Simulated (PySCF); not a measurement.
Predicted microwave data (CAM-B3LYP/def2-SVPD in PySCF (dipole) on a GFN2-xTB geometry, gas phase) for one isomer of C3H10F2N2Si:

- Rotational constants: A = 2614, B = 1085, C = 940.4 MHz
- Dipole components: |μa| = 2.60 D, |μb| = 0.81 D, |μc| = 0.05 D
- Inertial defect: -121.81 u·Å²
- κ: -0.83

Task: Which candidate fits, each taken in the one conformer that was computed?
A. `[NH2:1][SiH2:2][NH:3][CH2:4][CH2:5][CH:6]([F:7])[F:8]` with H–N1–Si2–N3 -49° and 177°, N1–Si2–N3–C4 -179°, Si2–N3–C4–C5 81°, N3–C4–C5–C6 -178°, C4–C5–C6–F7 -59°
B. `[CH3:1][NH:2][Si:3]([F:4])([F:5])[N:6]([CH3:7])[CH3:8]` with C1–N2–Si3–F4 -79°, N2–Si3–N6–C7 -43°
C. `[CH3:1][N:2]([CH3:3])[Si@@H:4]([NH2:5])[CH:6]([F:7])[F:8]` with C1–N2–Si4–N5 81°, N2–Si4–N5–H 151° and -61°, N2–Si4–C6–F7 169°
D. `[NH2:1][CH2:2][C@H:3]([SiH2:4][NH2:5])[CH:6]([F:7])[F:8]` with H–N1–C2–C3 56° and -63°, N1–C2–C3–Si4 55°, C2–C3–Si4–N5 157°, C3–Si4–N5–H -176° and 45°, C2–C3–C6–F7 74°
E. `[NH2:1][SiH:2]([NH2:3])[C@H:4]([F:5])[CH2:6][CH2:7][F:8]` with H–N1–Si2–N3 -165° and 56°, N1–Si2–N3–H 50° and -88°, N1–Si2–C4–F5 47°, Si2–C4–C6–C7 58°, C4–C6–C7–F8 -80°

Result: C. It is CN(C)[Si@@H](N)C(F)F, an asymmetric top, point group C1. The candidates at the same level (rigid rotor, commonest isotopes):

```
               SMILES  A (MHz)  B (MHz)  C (MHz)  μa (D)  μb (D)  μc (D)  Δ (u·Å²)  point group                        rotor
NC[C@H]([SiH2]N)C(F)F     1858     1473     1018    0.93    0.22    0.65   -118.50           C1               asymmetric top
    CN[Si](F)(F)N(C)C     2369     1275     1053    0.48    2.57    1.23   -129.79           C1               asymmetric top
 N[SiH](N)[C@H](F)CCF     2211     1260    981.1    0.53    0.92    0.37   -114.55           C1               asymmetric top
 CN(C)[Si@@H](N)C(F)F     2614     1085    940.4    2.60    0.81    0.05   -121.81           C1               asymmetric top
      N[SiH2]NCCC(F)F     4889    592.9    563.1    1.73    0.58    1.49    -58.29           C1  near-prolate asymmetric top
```

`CN[Si](F)(F)N(C)C` has B 18 % too high; `N[SiH2]NCCC(F)F` has A 87 % too high; `N[SiH](N)[C@H](F)CCF` has B 16 % too high; `NC[C@H]([SiH2]N)C(F)F` has B 36 % too high. No structure here is proved a minimum.

Run times: 5 timed runs behind this (TDDFT CAM-B3LYP/def2-SVPD; inputs of 18 atoms) took 1.9 to 2.4 min of wall time each (median 2.1 min), on one thread of Arm Neoverse N1. The hosts were shared with other jobs.
